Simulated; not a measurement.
Start from `C[S][ZnH]` and change one element to get `C[O][ZnH]`.

PBE0-D4/def2-TZVP geometries, multiplicity 1.

Scalar relativity is left out up to krypton.

```csv
property,`C[S][ZnH]`
HOMO–LUMO gap (B3LYP/def2-TZVPP) / eV,5.28
size of the dipole moment (B3LYP/def2-TZVPP) / D,1.38
HOMO energy (ωB97M-V/def2-TZVPP) / eV,-8.84
HOMO energy (PBE0/def2-TZVPP) / eV,-6.67
HOMO energy (PBE/def2-TZVPP) / eV,-5.52
vertical ionisation energy (CCSD(T)/def2-TZVPP) / eV,8.86
```

Question: Give the same properties after the change, and the shifts. (Best estimate.)

Answer: Computed: 
```json
{"property": "HOMO–LUMO gap (B3LYP/def2-TZVPP) / eV", "`C[O][ZnH]`": "6.38", "shift": "1.10"}
{"property": "size of the dipole moment (B3LYP/def2-TZVPP) / D", "`C[O][ZnH]`": "1.10", "shift": "-0.28"}
{"property": "HOMO energy (ωB97M-V/def2-TZVPP) / eV", "`C[O][ZnH]`": "-9.71", "shift": "-0.87"}
{"property": "HOMO energy (PBE0/def2-TZVPP) / eV", "`C[O][ZnH]`": "-7.29", "shift": "-0.62"}
{"property": "HOMO energy (PBE/def2-TZVPP) / eV", "`C[O][ZnH]`": "-5.83", "shift": "-0.31"}
{"property": "vertical ionisation energy (CCSD(T)/def2-TZVPP) / eV", "`C[O][ZnH]`": "9.75", "shift": "0.89"}
```

With PBE0 the HOMO falls by 0.62 eV and the LUMO rises by 0.48 eV, so the gap widens by about 1.10 eV. PBE moves the HOMO by -0.31 eV and ωB97M-V by -0.87 eV. Dipoles are sizes alone; their direction can turn.

B3LYP here is the variant with VWN-RPA as its local correlation; programs differ in this.

Wall times of runs on species here (7 atoms): PBE0-D4/def2-TZVPP single point (2 runs), 1.5 to 2 s each; B97M-V/def2-TZVPP single point (2 runs), 4.7 to 6.5 s each; wB97M-V/def2-TZVPP single point (2 runs), 6 to 6.5 s each; PBE0-D4/def2-TZVP relaxation (2 runs), 11 to 15 s each; PBE0-D4/def2-TZVP vibrational analysis (2 runs), 43 to 59 s each. They ran on 2 to 4 threads of AMD EPYC 7R13 or Arm Neoverse V2. The hosts were shared with other jobs. The program was a development build.
